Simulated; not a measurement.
Input (B3LYP-D3(BJ)/def2-TZVP):

Input:
```yaml
crystal:
  periodic: [false, false, false]
  atoms:
    - {symbol: Sn, position_ang: [-0.82566002, -0.63558386, -0.72752980]}
    - {symbol: Br, position_ang: [0.81386796, 0.62086966, 0.72393113]}
basis:
  gaussian:
    orbitals: def2-TZVP
hamiltonian:
  xc: b3lyp
  dispersion: d3bj
magnetization: {spin_polarized: true, initial_magnetization: 1}
relax: {f_tol: 0.002, max_steps: 150}
```

Output:

```
Functional definition: B3LYP
integrals: 0.04 GiB planned
867 factors; integrals over basis functions are off by at most 3.1e-4 eV
mean field: 0.62 GiB planned
mean field evaluation 1: about -75881.0164 eV, gradient 8.7e0 eV
mean field evaluation 2: about -75879.8256 eV, gradient 1.6e1 eV
mean field evaluation 4: about -75881.5736 eV, gradient 4.4e-1 eV
mean field evaluation 8: about -75881.5912 eV, gradient 2.1e-2 eV
mean field evaluation 16: about -75881.5019 eV, gradient 3.3e0 eV
mean field -75881.59119276 eV, -2788.5970419439 hartree, gradient 6.5e-5 eV, S^2 0.752394; 1 other end points of the search recorded, 0 dependent functions left out
the calculation of the forces begins
reference -75881.59138192 eV, -2788.5970488954 hartree; 29, 28 occupied and 69, 70 virtual orbitals, 867 factors
relax step   1: F+E_penalty+E_count = -75881.68677134 eV  Δ(F+E_penalty+E_count) = +0.000e0 eV  max|allowed force component| = 1.421e-1 eV/Å  Δτ_max = 0.0000 Å  (49 SCF iters, accepted)
these checks for a lower state are left out or cut short: starts, cluster_reference, orbital_swaps, neighbouring_geometries, increment
integrals: 0.04 GiB planned
867 factors; integrals over basis functions are off by at most 3.0e-4 eV
mean field: 0.62 GiB planned
mean field evaluation 32: about -75881.5932 eV, gradient 8.9e-6 eV
mean field -75881.59324540 eV, -2788.5971173771 hartree, gradient 9.2e-6 eV, S^2 0.752396; 0 other end points of the search recorded, 0 dependent functions left out
the calculation of the forces begins
reference -75881.59343470 eV, -2788.5971243339 hartree; 29, 28 occupied and 69, 70 virtual orbitals, 867 factors
relax step   2: F+E_penalty+E_count = -75881.68865504 eV  Δ(F+E_penalty+E_count) = -1.884e-3 eV  max|allowed force component| = 6.141e-2 eV/Å  Δτ_max = 0.0160 Å  (35 SCF iters, accepted)
these checks for a lower state are left out or cut short: starts, cluster_reference, orbital_swaps, neighbouring_geometries, increment
integrals: 0.04 GiB planned
867 factors; integrals over basis functions are off by at most 3.0e-4 eV
mean field: 0.62 GiB planned
mean field -75881.59367215 eV, -2788.5971330600 hartree, gradient 1.1e-5 eV, S^2 0.752395; 0 other end points of the search recorded, 0 dependent functions left out
the calculation of the forces begins
reference -75881.59386141 eV, -2788.5971400152 hartree; 29, 28 occupied and 69, 70 virtual orbitals, 867 factors
relax step   3: F+E_penalty+E_count = -75881.68913400 eV  Δ(F+E_penalty+E_count) = -4.790e-4 eV  max|allowed force component| = 2.645e-3 eV/Å  Δτ_max = 0.0048 Å  (37 SCF iters, accepted)
these checks for a lower state are left out or cut short: starts, cluster_reference, orbital_swaps, neighbouring_geometries, increment
integrals: 0.04 GiB planned
867 factors; integrals over basis functions are off by at most 3.0e-4 eV
mean field: 0.62 GiB planned
mean field -75881.59367075 eV, -2788.5971330086 hartree, gradient 2.9e-5 eV, S^2 0.752395; 0 other end points of the search recorded, 0 dependent functions left out
the calculation of the forces begins
reference -75881.59386001 eV, -2788.5971399638 hartree; 29, 28 occupied and 69, 70 virtual orbitals, 867 factors
relax step   4: F+E_penalty+E_count = -75881.68913487 eV  Δ(F+E_penalty+E_count) = -8.682e-7 eV  max|allowed force component| = 1.556e-5 eV/Å  Δτ_max = 0.0002 Å  (22 SCF iters, accepted)
integrals: 0.04 GiB planned
867 factors; integrals over basis functions are off by at most 3.0e-4 eV
mean field: 0.62 GiB planned
mean field evaluation 64: about -75881.5044 eV, gradient 3.3e0 eV
mean field -75881.59367075 eV, -2788.5971330086 hartree, gradient 2.9e-5 eV, S^2 0.752395; 2 other end points of the search recorded, 0 dependent functions left out
the calculation of the forces begins
reference -75881.59386001 eV, -2788.5971399638 hartree; 29, 28 occupied and 69, 70 virtual orbitals, 867 factors
Total energy: -75881.68932413 eV, -2788.6006482053 hartree
Atom 0 at    -0.832778    -0.641039    -0.733831 Å, force     0.000016     0.000012     0.000014 eV/Å
Atom 1 at     0.820986     0.626325     0.730233 Å, force    -0.000016    -0.000012    -0.000014 eV/Å
Dipole moment:    -0.363745    -0.278756    -0.322020 e Å
```
